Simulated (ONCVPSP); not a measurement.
**Cutoff test, Pa, ONCV**

* Element: Pa (Z = 91)
* Generator: ONCVPSP 4.0.1
* Type: optimised norm-conserving Vanderbilt (ONCV)
* Functional: PW91
* Relativity: scalar-relativistic
* Frozen core: [Xe] 4f14 5d10
* Valence charge: 13
* Reference configuration: 5f2 6s2 6p6 6d1 7s2
* Partial waves: 6s+7s: rc 2.65 bohr, ncon 4, nbas 7, qcut 3.8 1/bohr, 3 projectors, debl 3.6 Ha; 6p: rc 2.85 bohr, ncon 3, nbas 8, qcut 4.5 1/bohr, 3 projectors, debl 0.5 Ha; 6d: rc 4.00 bohr, ncon 4, nbas 9, qcut 3.2 1/bohr, 2 projectors, debl 0.9 Ha; 5f: rc 2.05 bohr, ncon 4, nbas 8, qcut 7.1 1/bohr, 2 projectors, debl 2.2 Ha
* Local potential: polynomial inside 1.85 bohr (lpopt 5, dvloc0 2 Ha)
* Core correction: Teter function, fcfact 4.25, rcfact 1.05

In the p channel the program set the typed energies aside and used -0.824, 0.250, 0.750 Ha.

For each optimised wave give the share of its norm inside rc, the residual kinetic energy above qcut (Ha) and the cutoffs (Ha) for errors of 10, 1, 0.1 and 0.01 mHa per electron.

```tsv
wave	norm inside rc	residual KE	10 mHa	1 mHa	0.1 mHa	0.01 mHa
6s	0.979	9.0e-05	2.3	5.2	7.5	17.3
7s	0.117	2.3e-04	2.0	5.7	10.5	22.3
s projector 3	0.112	2.8e-02	8.1	23.5	30.7	34.3
6p	0.929	4.1e-07	3.4	4.5	5.4	7.2
p projector 2	0.062	1.2e-06	2.7	3.8	5.5	8.5
p projector 3	0.169	7.9e-06	3.4	4.5	8.2	10.0
6d	0.738	1.2e-05	2.8	3.6	4.5	5.9
d projector 2	0.308	1.8e-04	3.4	4.6	5.9	15.4
5f	0.776	2.7e-04	20.0	23.3	41.6	66.8
f projector 2	0.169	2.0e-03	22.1	27.9	73.7	84.9
```

The occupied waves need 23 Ha and 42 Ha for 1 and 0.1 mHa. 2 of 4 tests not solved or not reliable.

Cost: the ONCVPSP run behind this took 8.4 s on one thread (processor not recorded).
